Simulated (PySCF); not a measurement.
**Th(NH)2: one run**

Th(NH)2 (singlet). PySCF 2.14.0, RKS B3LYP, Th Stuttgart RSC 1997 with ECP60, N def2-SVP, H def2-SVP; non-relativistic Hamiltonian with scalar-relativistic core potentials where named; density fitting; no spin-orbit coupling. Purpose: singlet excitations, Tamm-Dancoff B3LYP.

```python
mol = gto.M(atom='''
Th     1.02490     0.07318     0.00000
N     -0.06441    -0.00460     1.67684
H     -0.82817    -0.05914     2.35187
N     -0.06441    -0.00460    -1.67684
H     -0.82817    -0.05914    -2.35187''',
    basis={'Th': 'Stuttgart RSC 1997', 'N': 'def2-SVP', 'H': 'def2-SVP'},
    ecp={'Th': 'Stuttgart RSC 1997'},
    charge=0, spin=0)
mf = dft.RKS(mol, xc='B3LYP')
mf.grids.atom_grid = (50, 194)  # f atoms: unpruned, at least (60, 302)
mf = mf.density_fit()  # fitting sets: Th AutoAux, N def2-universal-JKFIT, H def2-universal-JKFIT
mf.conv_tol = 1e-08; mf.max_cycle = 55
mf.kernel(dm0)  # dm0: converged density of the relaxed state
td = mf.TDA(); td.nstates = 8; td.kernel()
```

Run from Python with OMP_NUM_THREADS=2; the lines above give its settings. Where DIIS fails, smearing, a level shift and second-order steps follow.
It took 65 s on 2 threads of Arm Neoverse V1, on a shared host, from an already converged density.

(1) Where do the frontier levels lie, over both spins?

(2) What does the SCF print?

(3) What are the Mulliken charges and spins?

(4) Which singlet excitations follow (Tamm-Dancoff, 8 states)?

The geometry was relaxed with B3LYP (Th Stuttgart RSC 1997 with ECP60, N def2-SVP, H def2-SVP).

## Answers

(1) HOMO -5.62 eV, LUMO -2.31 eV. 

(2) 
```
init E= -518.356931240383
cycle= 1 E= -518.356931242104  delta_E= -1.72e-09  |g|= 3.47e-05  |ddm|= 0.00104
Extra cycle  E= -518.356931240426  delta_E= 1.68e-09  |g|= 9.26e-05  |ddm|= 9.48e-05
converged SCF energy = -518.356931240426
```

(3) 
```json
{"atom": "Th1", "charge (e)": "0.742", "spin (e)": "0.000"}
{"atom": "N2", "charge (e)": "-0.467", "spin (e)": "0.000"}
{"atom": "H3", "charge (e)": "0.096", "spin (e)": "0.000"}
{"atom": "N4", "charge (e)": "-0.467", "spin (e)": "0.000"}
{"atom": "H5", "charge (e)": "0.096", "spin (e)": "0.000"}
```

(4) 
```tsv
state	eV	oscillator strength
1	2.33	0.0149
2	2.38	0.0051
3	2.42	0.0054
4	2.94	0.0000
5	3.76	0.0000
6	3.82	0.0014
7	3.82	0.0043
8	3.85	0.0115
```
Functionals without range separation put charge-transfer states too low; the basis has no diffuse functions.
